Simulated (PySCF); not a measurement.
# Static response to an electric field

Compound: (OMe)3Hf-O-SiH3, C3H12HfO4Si (singlet state).
Cartesian coordinates in Å at the PBE0-D3(BJ)/def2-SVP level; atoms count from 1:
```
atom  x, y, z in Å
Hf1    0.003   -0.022    0.042
O2     0.756    1.644    0.662
C3     1.323    2.804    1.152
O4     1.422   -1.289   -0.278
C5     2.474   -2.174   -0.413
O6    -1.213   -0.726    1.366
C7    -2.052   -1.226    2.343
O8    -0.970    0.298   -1.641
Si9   -1.770    0.600   -3.052
H10    0.877    3.091    2.121
H11    2.411    2.685    1.304
H12    1.173    3.646    0.452
H13    2.708   -2.352   -1.478
H14    2.238   -3.150    0.047
H15    3.389   -1.787    0.071
H16   -2.938   -1.712    1.896
H17   -1.536   -1.979    2.966
H18   -2.410   -0.424    3.013
H19   -2.284    2.005   -3.073
H20   -0.857    0.414   -4.223
H21   -2.931   -0.331   -3.207
```

Level: CAM-B3LYP/def2-SVPD (PySCF), static field, nuclei fixed, core orbitals frozen in the response. The polarisability tensor in these axes (au):

```
x   122.31  -0.17   0.93
y    -0.17 121.45  -0.63
z     0.93  -0.63 122.92
```

Give the principal values, the mean and the anisotropy Δα = √{½[(α1 − α2)² + (α2 − α3)² + (α1 − α3)²]}.

Principal values 121.18, 121.75 and 123.75 au; mean 122.23 au = 18.11 Å³ = 20.15 × 10⁻⁴⁰ C²·m²/J; Δα = 2.34 au (2 % of the mean).

What is the dipole moment, and where does it point?

(0.88, -0.26, 1.52) D, 1.77 D in size, pointing from the negative to the positive side. Measured along this direction, the outermost atoms are H21, H20 and H19 at the negative end and H17 and H15 at the positive end.

In TDDFT the mean static polarisability is Σ f/ω² over all singlet excitations (ω in hartree). How much of it do the 10 lowest give? Their energies (eV) and oscillator strengths: 6.80, 0.0000; 6.93, 0.0005; 6.94, 0.0006; 7.25, 0.0019; 7.31, 0.0022; 7.32, 0.0024; 7.48, 0.0000; 7.49, 0.0003; 7.59, 0.0006; 7.67, 0.0003.

They add up to 0.12 au, 0.1 % of the 122.23 au; the largest single term is 0.03 au, from the state at 7.32 eV. Terms in order: 0.00, 0.01, 0.01, 0.03, 0.03, 0.03, 0.00, 0.00, 0.01, 0.00 au. Higher excitations give the rest. The strengths listed sum to 0.009.

Molar refractivity from α?

Lorentz–Lorenz: R = (4π/3)N_A α = 2.5225 cm³/(mol·Å³) × 18.11 Å³ = 45.7 cm³/mol, in the limit of long wavelengths.

Refractivity n − 1 of an ideal gas of it at 400 K and 1 atm, from the electronic α?

N = p/kT = 1.8347 × 10¹⁹ cm⁻³, so n − 1 = 2π × N × 18.11 × 10⁻²⁴ cm³ = 2088 × 10⁻⁶ at long wavelengths, for an ideal gas.

Find the Langevin capture rate constant for H3+ (3.023 u) meeting this molecule (319.997 u), k = 2.342 × 10⁻⁹ cm³/s × √(α in Å³ / reduced mass in u).

The reduced mass is 3.00 u, so k = 5.76 × 10⁻⁹ cm³/s. The formula leaves out the permanent dipole, which adds to the capture rate.

Orientational against electronic polarisability at 350 K (dilute gas, rigid molecules)?

In Gaussian units μ²/3kT = 21.60 Å³ against 18.11 Å³, a ratio of 1.19; the Debye molar polarisation (4π/3)N_A(α + μ²/3kT) is 100.2 cm³/mol, leaving out the vibrational part.

Isolated species at its PBE0-D3(BJ)/def2-SVP geometry, gas phase. Atoms past krypton carry effective core potentials; spin–orbit coupling is left out.

Cost: the TDDFT CAM-B3LYP/def2-SVPD run behind this (21 atoms in its input) needed 3.2 min of wall time on one thread of Arm Neoverse V2, with a peak memory of 1.9 GiB. The host was shared with other jobs.
